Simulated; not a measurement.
Input (RPA@PBE/def2-QZVPP):
A basis named .json is the Basis Set Exchange file of that set.

Input:
```yaml
crystal:
  periodic: [false, false, false]
  atoms:
    - {symbol: Cu, position_ang: [-0.00000000, -0.00000000, -0.80506115]}
    - {symbol: Cl, position_ang: [0.00000000, 0.00000000, 1.37333961]}
basis:
  gaussian:
    orbitals: def2-QZVPP.json
hamiltonian:
  xc: pbe
magnetization: {spin_polarized: true, initial_magnetization: 2}
correlation: {method: rpa, electrons: outside_noble_gas}
```

End of the output:

```
mean field: 0.68 GiB planned
mean field evaluation 1: about -57151.4375 eV, gradient 1.4e1 eV
mean field evaluation 2: about -57151.4373 eV, gradient 1.4e1 eV
mean field evaluation 4: about -57149.4207 eV, gradient 2.3e1 eV
mean field evaluation 8: about -57152.4278 eV, gradient 2.2e-2 eV
mean field evaluation 16: about -57152.5360 eV, gradient 1.9e-1 eV
mean field evaluation 32: about -57152.4278 eV, gradient 2.5e-5 eV
mean field evaluation 64: about -57151.2594 eV, gradient 2.2e-4 eV
mean field evaluation 96: about -57152.4278 eV, gradient 3.3e-4 eV
mean field evaluation 128: about -57152.4396 eV, gradient 2.1e0 eV
mean field evaluation 160: about -57152.5375 eV, gradient 2.4e-2 eV
mean field -57152.53751764 eV, -2100.3170143918 hartree, gradient 7.4e-6 eV, S^2 2.002536; 9 other end points of the search recorded, 0 dependent functions left out
14 core orbitals not correlated
reference -57100.20069423 eV, -2098.3936716069 hartree; 10, 8 occupied and 146, 148 virtual orbitals, 1109 factors
Total energy: -57128.12607700 eV, -2099.4199104952 hartree
```

The spin state, a triplet, was set by rule; other spins were not relaxed. This is an excited state of CuCl, whose ground state is a closed-shell singlet.
